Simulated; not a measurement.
Input:

Input:
```yaml
crystal:
  periodic: [false, false, false]
  atoms:
    - {symbol: Si, position_ang: [0.00000000, -0.00000000, -0.00000000]}
    - {symbol: H, position_ang: [-0.01759518, -0.02301502, 1.61556330]}
    - {symbol: H, position_ang: [0.01759518, 0.02301502, -1.61556330]}
    - {symbol: H, position_ang: [1.53014524, 0.00631692, 0.01675488]}
    - {symbol: H, position_ang: [-0.77074903, 1.32193119, 0.01043772]}
    - {symbol: H, position_ang: [-0.75939621, -1.32824811, -0.02719260]}
basis:
  gaussian:
    orbitals: def2-TZVPD
hamiltonian:
  xc: {name: PBE0}
total_charge: -1
magnetization: {spin_polarized: true, initial_magnetization: 2}
```

**Question.** Predict the final energy.

**Answer.** -292.20465 Eh (PBE0/def2-TZVPD). The basis has 88 functions.

This state (charge -1, triplet) is run at the relaxed geometry of the species with charge -1 and multiplicity 1, and is a spin state other than that species' own.
